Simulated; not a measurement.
The numbers below are computed, except where a source is named.
Polarisability of the curium ion Cm+, [Rn] 5f7 7s2, at imaginary frequency. Code: a radial shooting solver on a logarithmic mesh with Libxc functionals. Model: non-relativistic Kohn-Sham, LB94 model potential, spin-polarised, spherical densities, point nucleus; open shells are filled with parallel spins first (spin-orbit coupling, left out, can overturn this in heavy ions); relativity is left out, which matters for an element this heavy. Response by self-consistent Sternheimer equations with the Hartree and adiabatic LDA kernel.

| w (hartree) | alpha1(iw) (bohr^3) |
|---|---|
| 0.00266 | 96.84 |
| 0.0143 | 96.07 |
| 0.0360 | 91.99 |
| 0.0697 | 81.03 |
| 0.118 | 62.75 |
| 0.186 | 42.86 |
| 0.280 | 27.35 |
| 0.413 | 17.39 |
| 0.605 | 11.34 |
| 0.892 | 7.438 |
| 1.35 | 4.680 |
| 2.12 | 2.687 |
| 3.59 | 1.331 |
| 6.94 | 0.5044 |
| 17.5 | 0.1140 |

Static values: alpha1 = 96.87 bohr^3 (14.35 angstrom^3; uncoupled 188.0). C6 = 1232, triple-dipole C9 = 83740 atomic units. One-pole (London) frequency 4 C6 / (3 alpha1^2) = 0.175 hartree, against 0.452 for minus the highest occupied eigenvalue.

Timing: the calculation behind this took 5 s of wall time on one thread (processor not recorded).
